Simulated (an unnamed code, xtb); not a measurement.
One start relaxed at several levels (xtb for GFN2-xTB, else the unnamed code in def2-TZVP; correlated levels with the program's default frozen cores; the unnamed code runs restricted): C3H4O, drawn as CC#CO.

```xyz
8

C      0.0493     0.8959    -0.8325
C      0.0215     0.0886     0.0622
C     -0.0122    -0.8913     1.1481
O      0.0807     1.8105    -1.8459
H     -0.5639    -0.4673     2.0123
H     -0.5229    -1.8125     0.7997
H      1.0246    -1.1377     1.4566
H     -0.0773     1.5139    -2.8006
```
Charge 0, spin multiplicity 1.

MP2 started from a stationary point reached with PBE0-D3(BJ)/def2-TZVP. Bonds are judged by distance (1.2 times the sum of covalent radii, 1.32 for bridging hydrogen, 1.5 where pieces are held stiffly; atoms across a flat four-ring of two O, N, S or halogen bridges, and doubly bridged s-block atoms, are not joined).

| level | first stationary point | lowering from it (kcal/mol) | final structure | point group | C–C bonds (Å) | C–O bonds (Å) | C–H bonds (Å) | lowest mode (cm⁻¹) | rough cost (core-s, shared machine) |
|---|---|---|---|---|---|---|---|---|---|
| GFN2-xTB | very flat minimum (lowest mode 16 cm⁻¹; its symmetry is not resolved) | 0.0 | same bonds | C1 | 1.197 to 1.449 | 1.313 | 1.090 | 16 | - |
| PBE0-D3(BJ) | very flat minimum (lowest mode 10 cm⁻¹; its symmetry is not resolved) | 0.0 | same bonds | C1 | 1.199 to 1.453 | 1.308 | 1.093 | 10 | 100 |
| MP2 | very flat minimum (lowest mode 16 cm⁻¹; its symmetry is not resolved) | 0.0 | same bonds | C1 | 1.212 to 1.461 | 1.320 | 1.091 | 16 | 300 (from a pre-relaxed start) |

GFN2-xTB: Another start of this set ends 18.7 kcal/mol lower at this level (CC=C=O; Cs).
PBE0-D3(BJ): Another start of this set ends 32.2 kcal/mol lower at this level (CC=C=O; Cs).
MP2: Another start of this set ends 30.0 kcal/mol lower at this level (CC=C=O; Cs).
